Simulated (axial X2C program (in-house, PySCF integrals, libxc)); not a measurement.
**Which molecule has these constants?**

Computed with an axial X2C code built on PySCF integrals, spin-free (one-electron X2C) or two-component (2c: spin–orbit coupling with atomic mean-field Coulomb and Gaunt terms, which also bring small scalar terms), in Dyall basis sets with cores contracted in-house; open shells are unrestricted.

A two-component PBE0 calculation in a Dyall 3-zeta basis gave Re = 3.227 Å, ωe = 116.1 cm⁻¹, De = 0.61 eV, Ω = 3.

Question: Which molecule is it?
A. NaSg⁺
B. NaMo⁺
C. NaCr⁺

Answer: C. The others have NaSg⁺ 3.222 Å and 128.2 cm⁻¹ (Ω = 0); NaMo⁺ 3.287 Å and 112.8 cm⁻¹ (Ω = 3).

Each entry is the lowest single determinant of a limited PBE0 search at one distance. De goes to single-determinant-based atoms at the same level (for ions the charge split of lowest energy) and is withheld (n/a) where an atom does not fit its ground term or J level. Main or longest-lived isotopes. One determinant is a doubtful description, or other states lie close, for NaCr⁺, NaSg⁺, NaMo⁺; these need not be ground states, and all values refer to the states named. Some open-shell Ω = 0 determinants are out of reach, so the Ω given for NaCr⁺, NaMo⁺ need not be the lowest component. With several unpaired electrons the Ω given is that of one determinant, not necessarily of the lowest component. Where the atoms have a lower orbital projection than the molecule, De at mean-field level may be about a tenth of an eV too small.

Cost: 3 timed runs behind this (inputs of 2 atoms) took 4.3 to 6.3 s of wall time each, on one thread of Arm Neoverse V1 (where recorded). Some hosts were shared with other jobs.
